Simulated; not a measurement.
CH5FN2Si, SMILES `N[Si]1(F)CN1`, relaxed with RKS PBE0-D4/def2-TZVP from a PBE-D4/def2-SVP geometry. The force threshold is 0.005 eV/Å; the program also tests the step.

Total charge 0; spin multiplicity 1.

Start:

```xyz
10

N     1.072   -1.528    0.371
Si    0.267   -0.241   -0.418
F     0.799   -0.317   -1.967
C    -0.441    1.371    0.156
N    -1.314    0.140    0.010
H     0.877   -1.731    1.352
H     2.008   -1.817    0.084
H    -0.365    1.784    1.185
H    -0.586    2.181   -0.593
H    -2.316    0.157   -0.180
```

Task: How much energy does the relaxation release, and in how many steps? (Estimate.)

Result: Computed: 10.24 kJ/mol, in 10 steps, 2 of them rejected.

Task: Which bonds change most? (Estimate.)

Result: Computed: Si2–F3 from 1.639 to 1.593 Å; Si2–C4 from 1.852 to 1.817 Å; N1–Si2 from 1.711 to 1.682 Å; Si2–N5 from 1.682 to 1.660 Å.

Task: Give the relaxed structure. (Estimate.)

Result: Computed: 
```xyz
10

N     1.093   -1.456    0.393
Si    0.253   -0.233   -0.399
F     0.748   -0.318   -1.911
C    -0.424    1.355    0.166
N    -1.308    0.122    0.037
H     0.903   -1.703    1.348
H     1.951   -1.840    0.038
H    -0.365    1.759    1.176
H    -0.587    2.136   -0.579
H    -2.263    0.177   -0.269
```

Wall-clock times of runs on this molecule (10 atoms): PBE0-D4/def2-SVP single point, 0.55 s; PBE0-D4/def2-TZVP relaxation, 18 s; PBE0-D4/def2-TZVP vibrational analysis, 68 s. They ran on 4 threads of Intel Xeon 6975P-C. The hosts were shared with other jobs. The program was a development build.
